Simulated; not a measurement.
The nuclear charge of neutral mendelevium is varied continuously with 101 electrons held in [Rn] 5f13 7s2. Calculated with a radial shooting solver on a logarithmic mesh with Libxc functionals: Dirac Kohn-Sham, BLYP, spin-unpolarised, spherical densities, finite nucleus; open shells fill j = l - 1/2 first; Fermi nuclear charge, rms radius 5.89 fm (estimated from 0.836 A^(1/3) + 0.57 fm). By the Hellmann-Feynman theorem dE/dZ = E(electron-nucleus)/Z, the electronic potential at the nucleus (averaged over a nucleus of fixed radius).

Z       E (hartree)  E(electron-nucleus)/Z (hartree)   HOMO  e(HOMO) (eV)  <r> HOMO (bohr)
100.75  -35578.4288                         -934.595  5f7/2        -1.251            1.153
101     -35812.6434                         -939.124  7s1/2        -4.022            3.802
101.25  -36047.9923                         -943.670  7s1/2        -5.667            3.621
101.5   -36284.4798                         -948.233  7s1/2        -7.431            3.470
101.75  -36522.1105                         -952.816  7s1/2        -9.302            3.339
102     -36760.8894                         -957.419  7s1/2       -11.271            3.225

The central difference of E at Z = 101 is -939.127 hartree, to compare with the third column; the second derivative is -18.1 hartree.

Cost: 6 timed runs behind this needed 0.25 to 0.5 s of wall time each (median 0.27 s), on one thread (processor not recorded).
